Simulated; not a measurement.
Reactions of `C[SiH](I)C=N`.

Computed with an electronic-structure code on PBE0-D4/def2-TZVP structures; ΔE is electronic, products minus reactants. CCSD(T)/CBS adds triple-zeta CCSD(T) − MP2 to the extrapolated MP2 energy (def2 sets, frozen cores). This one scheme is used for every species, atoms too. For atomizations the MP2-based limit and the directly extrapolated one differ by several kJ/mol either way, and by 10 to 25 for some Ge, Se and Sn compounds, so smaller differences from it don't rank the levels. DFT in def2-TZVPP. B3LYP here is the variant with VWN-RPA as its local correlation; programs differ in this. Open shells (•) are unrestricted, without spin–orbit coupling. Spin–orbit coupling would lower the free atoms: a little for C, Si; strongly for I. def2 core potentials past Kr. For I, Se outer-core shells are correlated without core-valence functions, so the limit isn't a true one: a few kJ/mol of doubt a bond, and 10 to 20 or more in all where bonds break to atoms. Scalar relativity is left out up to krypton. Each species was taken in one conformer, which may not be the lowest.

```
                                                      reaction  PBE0-D4 (kJ/mol)  MP2/CBS(def2) (kJ/mol)  B3LYP-D4 (kJ/mol)
                   `C[SiH](I)C=N` + NH₃ → `C[SiH](N)I` + `C=N`               -61                     -64                -64
                              `C[SiH](I)C=N` → `N/C=C\[SiH2]I`                -3                       5                  1
                              `C[SiH](I)C=N` → `N=C([SiH3])CI`               169                     170                161
`C[SiH](I)C=N` + dimethyl selenide → `C[SiH](C)I` + `C[Se]C=N`               -40                     -38                -37
             `C[SiH](I)C=N` + SiH₄ → `C[SiH]([SiH3])I` + `C=N`               -14                      -2                 -5
                  `C[SiH](I)C=N` → 2 C• + 6 H• + I• + N• + Si•              3950                    4001               3941
 `C[SiH](I)C=N` + `CC(O)(F)CF` → `C[SiH](I)CF` + `CC(O)(F)C=N`                 7                      10                  7
```

Task: Give the CCSD(T)/CBS values in the same order. (An estimate is asked.)

Result: the program gave: -63, 11, 165, -33, -6, 3944, 10 kJ/mol.

Largest T1 diagnostic: 0.012, for `C=N`.

Wall times of runs on species here (4 to 12 atoms): PBE0-D4/def2-TZVPP single point (14 runs), 0.45 to 5.5 s each on 2 to 4 threads; B3LYP-D4/def2-TZVPP single point (14 runs), 0.65 to 8.5 s each on 2 to 4 threads; PBE0-D4/def2-TZVP relaxation (14 runs), 2 to 64 s each on 2 to 4 threads, plus one NVIDIA H100 GPU for one of the runs; PBE0-D4/def2-TZVP vibrational analysis (9 runs), 7.5 s to 3.3 min each on 2 to 4 threads; CCSD(T)/def2-TZVPP single point (14 runs), 1 s to 7.1 min each on 2 to 4 threads, plus one NVIDIA H100 GPU for one of the runs. They ran on various AMD EPYC, Arm Neoverse and Intel Xeon processors (where recorded). Some hosts and some GPUs were shared, so the times are rough. The program was a development build.
